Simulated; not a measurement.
Input (CCSD(T)/def2-SVPD):

Input:
```yaml
crystal:
  periodic: [false, false, false]
  atoms:
    - {symbol: La, position_ang: [-0.00000000, -0.00000000, -0.23123364]}
    - {symbol: O, position_ang: [0.00000000, 0.00000000, 1.64753969]}
basis:
  gaussian:
    orbitals: def2-SVPD
total_charge: 1
magnetization: {spin_polarized: false}
correlation: {method: ccsd_t, electrons: outside_noble_gas}
output: {forces: true}
```

Output:

```
Functional definition: HF
integrals: 0.02 GiB planned
530 factors; integrals over basis functions are off by at most 4.9e-4 eV
mean field: 0.09 GiB planned
mean field evaluation 1: about -2853.2095 eV, gradient 1.1e2 eV
mean field evaluation 2: about -2853.2284 eV, gradient 1.1e2 eV
mean field evaluation 4: about -2874.4756 eV, gradient 3.6e1 eV
mean field evaluation 8: about -2878.0835 eV, gradient 3.7e-1 eV
mean field evaluation 16: about -2878.0945 eV, gradient 2.1e-6 eV
mean field evaluation 32: about -2866.3981 eV, gradient 6.6e0 eV
mean field evaluation 64: about -2864.6471 eV, gradient 8.6e-3 eV
mean field evaluation 96: about -2864.6471 eV, gradient 3.9e-3 eV
mean field evaluation 128: about -2864.8338 eV, gradient 2.3e0 eV
mean field evaluation 160: about -2866.6097 eV, gradient 1.7e-3 eV
mean field evaluation 192: about -2862.5006 eV, gradient 8.6e-4 eV
mean field evaluation 224: about -2861.5380 eV, gradient 5.3e-4 eV
mean field evaluation 256: about -2864.8515 eV, gradient 4.0e-4 eV
mean field evaluation 288: about -2861.8835 eV, gradient 1.1e1 eV
mean field -2878.09454745 eV, -105.7680237764 hartree, gradient 2.1e-6 eV, S^2 0.000000; 2 other end points of the search recorded, 0 dependent functions left out
5 core orbitals not correlated
reference -2878.09454745 eV, -105.7680237764 hartree; 4, 4 occupied and 49, 49 virtual orbitals, 530 factors
densities: 0.12 GiB planned
second order -7.28662167 eV of doubles, -0.00000000 eV of singles
coupled cluster: 0.10 GiB planned
cycle   1  -6.16198731 eV  change     1.1e0 eV  update   1.7e-1
cycle   2  -6.63063882 eV  change   -4.7e-1 eV  update   1.1e-1
cycle   3  -6.70464414 eV  change   -7.4e-2 eV  update   2.3e-2
cycle   4  -6.70376126 eV  change    8.8e-4 eV  update   9.2e-3
cycle   5  -6.70049877 eV  change    3.3e-3 eV  update   2.4e-3
cycle   6  -6.70244930 eV  change   -2.0e-3 eV  update   1.3e-3
cycle   7  -6.70230340 eV  change    1.5e-4 eV  update   4.0e-4
cycle   8  -6.70191191 eV  change    3.9e-4 eV  update   2.8e-4
cycle   9  -6.70193637 eV  change   -2.4e-5 eV  update   8.0e-5
cycle  10  -6.70197763 eV  change   -4.1e-5 eV  update   3.9e-5
cycle  11  -6.70196088 eV  change    1.7e-5 eV  update   1.8e-5
cycle  12  -6.70195666 eV  change    4.2e-6 eV  update   8.0e-6
cycle  13  -6.70196799 eV  change   -1.1e-5 eV  update   2.4e-6
cycle  14  -6.70196633 eV  change    1.7e-6 eV  update   8.6e-7
perturbative correction -0.34032065 eV, -0.0125065531 hartree
the calculation of the forces begins
Total energy: -2885.13683442 eV, -106.0268230491 hartree
Atom 0 at    -0.000000    -0.000000    -0.231234 Å, force     0.000000     0.000000    -1.940445 eV/Å
Atom 1 at     0.000000     0.000000     1.647540 Å, force    -0.000000    -0.000000     1.940445 eV/Å
Dipole moment:    -0.000000     0.000000    -1.470773 e Å
```
